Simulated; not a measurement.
All-electron atom: Fr in [Rn] 7s1. Calculated with a radial shooting solver on a logarithmic mesh with Libxc functionals: scalar-relativistic Kohn-Sham, PBE, spin-polarised, spherical densities, finite nucleus; open shells are filled with parallel spins first (spin-orbit coupling, left out, can overturn this in heavy ions); Fermi nuclear charge, rms radius 5.6951 fm; hard spherical wall at 7 bohr.

Radial electron density D(r) = 4 pi r^2 rho(r):

```
   r/bohr * D(r) (the largest magnitude, 168, reaches the edge; | marks zero)
0.0006741 |  *
0.0007785 |   *
0.0009063 |    *
 0.001055 |     *
 0.001219 |      *
 0.001419 |        *
 0.001651 |          *
 0.001907 |            *
  0.00222 |              *
 0.002585 |                 *
 0.002985 |                    *
 0.003475 |                       *
 0.004014 |                          *
 0.004672 |                              *
 0.005439 |                                 *
 0.006282 |                                    *
 0.007313 |                                      *
 0.008514 |                                       *
 0.009832 |                                        *
  0.01145 |                                       *
  0.01333 |                                     *
  0.01539 |                                    *
  0.01792 |                                   *
  0.02086 |                                   *
  0.02409 |                                     *
  0.02804 |                                         *
  0.03264 |                                               *
   0.0377 |                                                   *
  0.04389 |                                                      *
  0.05109 |                                                     *
  0.05901 |                                                  *
  0.06869 |                                             *
  0.07933 |                                          *
  0.09236 |                                            *
   0.1075 |                                                *
   0.1242 |                                                   *
   0.1446 |                                                 *
   0.1683 |                                         *
   0.1944 |                                 *
   0.2263 |                              *
   0.2634 |                                *
   0.3042 |                                   *
   0.3541 |                                  *
   0.4123 |                           *
   0.4761 |                   *
   0.5543 |             *
   0.6453 |           *
   0.7452 |          *
   0.8675 |        *
     1.01 |      *
    1.166 |    *
    1.358 |  *
    1.568 |  *
    1.826 | *
    2.125 | *
    2.454 |*
    2.857 |*
    3.326 *
    3.842 *
    4.472 *
    5.207 *
    6.013 *
```

D(r) has 4 maxima, at r = 0.00952, 0.0457, 0.127, 0.319 bohr, and minima at 0.0188, 0.0813, 0.228 bohr, inside which lie 1.85, 10.93, 30.09 electrons.

Cost: the calculation behind this took 0.4 s of wall time on one thread (processor not recorded).
